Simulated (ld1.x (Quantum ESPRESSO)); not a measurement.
**Building the RRKJ potential for beryllium (Be) (LDA (PZ), scalar-relativistic).**

```
Element                 : Be (Z = 4)
Generator               : ld1.x (Quantum ESPRESSO) 7.5
Type                    : norm-conserving RRKJ (Kleinman–Bylander form)
Functional              : LDA (PZ)
Relativity              : scalar-relativistic
Frozen core             : [He]
Valence charge          : 2
Reference configuration : 2s1 2p1
Partial waves           : 2s (bound): rc 1.40 bohr; 2p (bound): rc 4.20 bohr; 3d channel at 0.35 Ry: rc 4.05 bohr
Local potential         : the d channel
Core correction         : none
```

All-electron outer shells of the reference configuration (LDA (PZ), scalar-relativistic, ld1.x):

| shell | level (eV) | outermost node (bohr) | outermost maximum (bohr) |
| --- | --- | --- | --- |
| 1s | -106.24 | – | 0.27 |
| 2s | -6.14 | 0.60 | 2.02 |
| 2p | -2.60 | – | 2.23 |

Question: Is a potential produced?

Answer: No. ld1.x (Quantum ESPRESSO) 7.5 stopped with "compute_chi: n is too large": the Bessel-function wave could not be built (negative determinant in compute_phi), and the routine for χ then failed on it.

The calculation behind this lasted 0.04 s of wall time on one thread (processor not recorded).
